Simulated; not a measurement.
Species: C$_{2}$H$_{5}$F$_{2}$Ge, charge -1, multiplicity 1. It need not be the lowest isomer of its formula. Whether it binds its extra electron was not tested at this geometry. 
Structure (B3LYP-D3(BJ)/def2-TZVP minimum search):
SMILES: [F][Ge]([CH3])([F])[CH2-]
```xyz
10

C      1.7476     0.1031    -0.9449
Ge     0.1111     0.0120    -0.0868
C     -1.7776     0.2299    -0.6963
F     -0.1123    -1.5742     0.7299
F      0.0256     1.1716     1.2845
H      1.8488    -0.6702    -1.7098
H      1.9376     1.0986    -1.3525
H     -1.9159     1.2279    -1.1173
H     -2.0031    -0.5089    -1.4681
H     -2.4617     0.0947     0.1435
```
Charge -1, spin multiplicity 1.

Total electronic energies in hartree. Cores are frozen in the correlated levels unless marked. No spin-orbit coupling. Frozen are the shells of the preceding noble gas and the d and f shells that filled before the atom's block. No relativistic terms. Basis-set limits of correlation are two-point, X^-3; Hartree-Fock from the larger set.

```json
[
 {"level": "HF/cc-pVDZ", "program": "unnamed code", "energy (Eh)": "-2352.91581"},
 {"level": "HF/aug-cc-pVQZ", "program": "unnamed code", "energy (Eh)": "-2353.12797"},
 {"level": "HF/cc-pVQZ", "program": "unnamed code", "energy (Eh)": "-2353.12498"},
 {"level": "RI-HF/aug-cc-pVTZ", "program": "unnamed code", "energy (Eh)": "-2353.10500"},
 {"level": "r2SCAN-D4/def2-TZVPD", "program": "unnamed code + dftd4", "energy (Eh)": "-2355.99157"},
 {"level": "B3LYP-D3(BJ)/def2-TZVPD", "program": "unnamed code + dftd3", "energy (Eh)": "-2356.19352"},
 {"level": "B3LYP/def2-TZVPD", "program": "unnamed code", "energy (Eh)": "-2356.18197"},
 {"level": "PBE0/def2-SVP", "program": "unnamed code", "energy (Eh)": "-2354.95382"},
 {"level": "PBE0-D4/def2-TZVPD", "program": "unnamed code + dftd4", "energy (Eh)": "-2355.58110"},
 {"level": "PBE0/def2-TZVPD", "program": "unnamed code", "energy (Eh)": "-2355.57446"},
 {"level": "BHLYP-D4/def2-TZVPD", "program": "unnamed code + dftd4", "energy (Eh)": "-2355.98811"},
 {"level": "r2SCANh/def2-TZVPD", "program": "unnamed code", "energy (Eh)": "-2355.96633"},
 {"level": "r2SCAN0-D4/def2-TZVPD", "program": "unnamed code + dftd4", "energy (Eh)": "-2355.93549"},
 {"level": "HSE06-D3(BJ)/def2-TZVPD", "program": "unnamed code + dftd3", "energy (Eh)": "-2355.56650"},
 {"level": "LC-wPBE-D3(BJ)/def2-TZVPD", "program": "unnamed code + dftd3", "energy (Eh)": "-2355.70463"},
 {"level": "B2GP-PLYP-D4/def2-TZVPD", "program": "unnamed code + dftd4", "energy (Eh)": "-2355.34605"},
 {"level": "MP2/cc-pVTZ", "program": "unnamed code", "energy (Eh)": "-2354.08725"},
 {"level": "RI-MP2/aug-cc-pVQZ", "program": "unnamed code", "energy (Eh)": "-2354.21649"},
 {"level": "SCS-MP2/STO-3G", "program": "unnamed code", "energy (Eh)": "-2325.53543"},
 {"level": "CCSD/aug-cc-pVQZ", "program": "unnamed code", "energy (Eh)": "-2354.22871"},
 {"level": "CCSD/cc-pVQZ", "program": "unnamed code", "energy (Eh)": "-2354.21505"},
 {"level": "CCSD(T)/aug-cc-pVDZ", "program": "unnamed code", "energy (Eh)": "-2353.85398"},
 {"level": "CCSD(T)/CBS(aug-cc-pVTZ,aug-cc-pVQZ)", "program": "unnamed code", "energy (Eh)": "-2354.3167"}
]
```

Totals of different functionals don't rank their quality; only differences between species are comparable.
